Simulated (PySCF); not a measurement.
## How methods differ on the electron affinity of Po

Po- [Xe] 4f14 5d10 6s2 6p5 (2P) → Po [Xe] 4f14 5d10 6s2 6p4 (3P), as a difference of total energies. Calculation: PySCF 2.14, in aug-cc-pVTZ-PP with ECP60MDF; a scalar-relativistic core potential. Correlated levels: valence: 5s2 5p6 5d10 frozen. The calculations carry no spin-orbit coupling.

```tsv
method	electron affinity (eV)
UHF	0.915
LDA	2.211
PBE	1.949
PBE0	1.891
r2SCAN	1.868
PW91	1.998
BP86	2.105
PBEsol	1.958
BHandHLYP	1.831
MP2 (valence)	1.692
SCS-MP2 (valence)	1.694
```

How much does correlation contribute at MP2 (valence)?

1.692 − (0.915) = 0.777 eV, measured against UHF.

Spin-orbit coupling is strong in these open shells (close to jj coupling). The scalar numbers leave it out and a first-order estimate fails, so it can dominate the gap to the real levels.

In the anion the highest occupied orbital energy is positive at LDA, PBE, r2SCAN, PW91, BP86, PBEsol, a self-interaction effect; the basis confines that electron, and the energy difference can still be sensible.
